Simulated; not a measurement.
`N=CC(F)[SiH3]`, one more setting.

```yaml
crystal:
  periodic: [false, false, false]
  atoms:
    - {symbol: N, position_ang: [-1.868570, 0.456602, 1.026039]}
    - {symbol: C, position_ang: [-0.745502, -0.104363, 1.163165]}
    - {symbol: C, position_ang: [0.068292, -0.768558, 0.098959]}
    - {symbol: F, position_ang: [1.002195, -1.621492, 0.681521]}
    - {symbol: Si, position_ang: [1.001556, 0.525170, -0.957167]}
    - {symbol: H, position_ang: [-2.214628, 0.374507, 0.066843]}
    - {symbol: H, position_ang: [-0.266964, -0.085669, 2.147288]}
    - {symbol: H, position_ang: [-0.579373, -1.372792, -0.547509]}
    - {symbol: H, position_ang: [1.832535, 1.367042, -0.063068]}
    - {symbol: H, position_ang: [1.851724, -0.183189, -1.945119]}
    - {symbol: H, position_ang: [-0.015866, 1.355741, -1.650251]}
basis:
  gaussian: {orbitals: aug-pcseg-2}
hamiltonian: {xc: {name: B3LYP5}}
scf: {lower_state_search: off}
output: {forces: true}
```

```sh
$ dft run in.yaml --threads 4 --pin off --events-out ev --progress --plain --max-ram 10444MiB
```

It prints (some lines left out):

```
Functional definition: B3LYP5
1497 factors; their error is unknown
mean field evaluation 1: about -14246.7752 eV, gradient 5.9e1 eV
mean field evaluation 2: about -14238.3620 eV, gradient 8.1e1 eV
mean field evaluation 4: about -14253.9951 eV, gradient 8.1e0 eV
mean field evaluation 8: about -14254.1352 eV, gradient 1.7e-1 eV
mean field evaluation 16: about -14254.1523 eV, gradient 6.9e-3 eV
mean field -14254.15226844 eV, -523.8304340536 hartree, gradient 6.2e-6 eV, S^2 0.000000; 0 other end points of the search recorded, 0 dependent functions left out
reference -14254.15259398 eV, -523.8304460171 hartree; 24, 24 occupied and 348, 348 virtual orbitals, 1497 factors
Total energy: -14254.15259398 eV, -523.8304460171 hartree
Atom 0 at    -1.868570     0.456602     1.026039 Å, force    -0.189604     0.068640    -0.070464 eV/Å
Atom 1 at    -0.745502    -0.104363     1.163165 Å, force     0.107917    -0.035355     0.269921 eV/Å
Atom 2 at     0.068292    -0.768558     0.098959 Å, force    -0.314995     0.157384    -0.298011 eV/Å
Atom 3 at     1.002195    -1.621492     0.681521 Å, force     0.323573    -0.326734     0.198416 eV/Å
Atom 4 at     1.001556     0.525170    -0.957167 Å, force     0.136055     0.137587    -0.158380 eV/Å
Atom 5 at    -2.214628     0.374507     0.066843 Å, force    -0.057132     0.029337     0.029314 eV/Å
Atom 6 at    -0.266964    -0.085669     2.147288 Å, force    -0.033327    -0.000957    -0.053358 eV/Å
Atom 7 at    -0.579373    -1.372792    -0.547509 Å, force     0.049204     0.016966     0.049485 eV/Å
Atom 8 at     1.832535     1.367042    -0.063068 Å, force    -0.042800    -0.044611    -0.053887 eV/Å
Atom 9 at     1.851724    -0.183189    -1.945119 Å, force    -0.043908     0.042672     0.052344 eV/Å
Atom 10 at    -0.015866     1.355741    -1.650251 Å, force     0.065017    -0.044931     0.034619 eV/Å
Dipole moment:     0.103074    -0.018837    -0.410582 e Å
Checks for a lower state left out: stability, starts, cluster_reference, orbital_swaps, neighbouring_geometries, increment
```

Hardware: 4 threads of an Arm Neoverse V2 on a shared host. Wall time 8 s, peak host memory 1.5 GiB.
